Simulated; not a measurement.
Results of a calculation; reference values are marked as such.
Species: the radon ion Rn+. Configuration: [Hg] 6p(up 2.75, down 2.25) (fractional occupations, a model configuration). Level of theory: scalar-relativistic Kohn-Sham, r2SCAN, spin-polarised, spherical densities, finite nucleus; meta-GGA in the generalised Kohn-Sham scheme; Fermi nuclear charge, rms radius 5.6915 fm (a radial shooting solver on a logarithmic mesh with Libxc functionals).

X-ray form factor f0, the Fourier transform of the density (f0(0) = 85):

| sin(theta)/lambda (1/angstrom) | f0 (electrons) |
|---|---|
| 0.05 | 83.845 |
| 0.1 | 80.772 |
| 0.15 | 76.660 |
| 0.2 | 72.314 |
| 0.25 | 68.175 |
| 0.3 | 64.367 |
| 0.4 | 57.614 |
| 0.5 | 51.731 |
| 0.6 | 46.617 |
| 0.8 | 38.482 |
| 1 | 32.336 |
| 1.25 | 26.274 |
| 1.5 | 21.622 |
| 2 | 16.052 |

Time and hardware: the run behind this took 0.26 s of wall time on one thread (processor not recorded).
